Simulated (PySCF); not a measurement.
NMR parameters of (ClGaNMe)3 ring

(ClGaNMe)3 ring, C3H9Cl3Ga3N3, point group C1.

Geometry:
| atom | x (Å) | y (Å) | z (Å) |
| --- | --- | --- | --- |
| Ga1 | 0.710 | 1.581 | -0.522 |
| Cl2 | 1.714 | 3.433 | -0.938 |
| N3 | 1.474 | 0.020 | -1.078 |
| C4 | 2.679 | 0.032 | -1.903 |
| Ga5 | 0.768 | -1.558 | -0.492 |
| Cl6 | 1.826 | -3.381 | -0.885 |
| N7 | -0.757 | -1.601 | 0.512 |
| C8 | -1.329 | -2.874 | 0.941 |
| Ga9 | -1.491 | -0.016 | 1.042 |
| Cl10 | -3.090 | -0.028 | 2.473 |
| N11 | -0.826 | 1.583 | 0.465 |
| C12 | -1.474 | 2.837 | 0.840 |
| H13 | 2.445 | -0.069 | -2.978 |
| H14 | 3.237 | 0.974 | -1.781 |
| H15 | 3.358 | -0.795 | -1.641 |
| H16 | -0.548 | -3.628 | 1.127 |
| H17 | -1.908 | -2.758 | 1.871 |
| H18 | -2.013 | -3.296 | 0.184 |
| H19 | -0.741 | 3.651 | 0.955 |
| H20 | -2.014 | 2.739 | 1.796 |
| H21 | -2.209 | 3.165 | 0.084 |

GIAO calculations in PySCF 2.14 on the PBE0-D3(BJ)/def2-SVP structure: isolated species, non-relativistic, equivalent atoms averaged; basis pcSseg-1 (pcSseg-2 on Ga).

(1) Give the isotropic shieldings (ppm) with B3LYP, PBE, PBE0.

(2) And the chemical shifts, against references computed in the same way?

(3) Which part of the shielding of Ga1/Ga5/Ga9 depends on the functional?

Answers

(1) 
```json
{"atoms": "Ga1/Ga5/Ga9", "environment": "Ga bonded to Cl, 2 N", "B3LYP": "1330", "PBE": "1295", "PBE0": "1361"}
{"atoms": "Cl2/Cl6/Cl10", "environment": "chlorine bonded to Ga", "B3LYP": "982", "PBE": "962", "PBE0": "999"}
{"atoms": "N3/N7/N11", "environment": "nitrogen bonded to C, 2 Ga", "B3LYP": "172.8", "PBE": "164.0", "PBE0": "186.9"}
{"atoms": "C4/C8/C12", "environment": "carbon bonded to N, 3 H", "B3LYP": "142.1", "PBE": "142.1", "PBE0": "148.0"}
{"atoms": "H13/H14/H15/H16/H17/H18/H19/H20/H21", "environment": "hydrogen on a carbon bonded to N", "B3LYP": "28.15", "PBE": "27.86", "PBE0": "28.08"}
{"atoms": "HOMO–LUMO gap (eV)", "environment": "–", "B3LYP": "5.32", "PBE": "3.64", "PBE0": "5.83"}
```

(2) 
```tsv
atoms	nucleus, reference	B3LYP	PBE	PBE0
Ga1/Ga5/Ga9	⁷¹Ga, [Ga(H2O)6]3+	469	453	456
Cl2/Cl6/Cl10	³⁵Cl, HCl	-52	-28	-56
N3/N7/N11	¹⁵N, NH3	90.7	101.0	78.8
C4/C8/C12	¹³C, TMS	37.1	37.9	36.4
H13/H14/H15/H16/H17/H18/H19/H20/H21	¹H, TMS	3.23	3.33	3.19
```

(3) Diamagnetic: B3LYP 2650, PBE 2651, PBE0 2650 ppm; paramagnetic: B3LYP -1320, PBE -1356, PBE0 -1289 ppm. The diamagnetic part, set mainly by inner electrons, hardly moves; the paramagnetic part goes with low-lying magnetically allowed excitations and carries the spread.

Relativistic effects, spin–orbit coupling among them, are left out; they matter for Ga and for the light atoms bonded to it. Experimental scales use liquid or dissolved standards, which lie at an offset from isolated NH3 (liquid NH3: subtract about 20 ppm).

Wall-clock times with 21 atoms in the input: B3LYP/pcSseg-1 Ga:pcSseg-2 NMR shielding, 80 s; PBE/pcSseg-1 Ga:pcSseg-2 NMR shielding, 83 s; PBE0/pcSseg-1 Ga:pcSseg-2 NMR shielding, 98 s. They ran on 2 threads of AMD EPYC 9R45. Each time covers all that its run computed. The hosts were shared with other jobs.
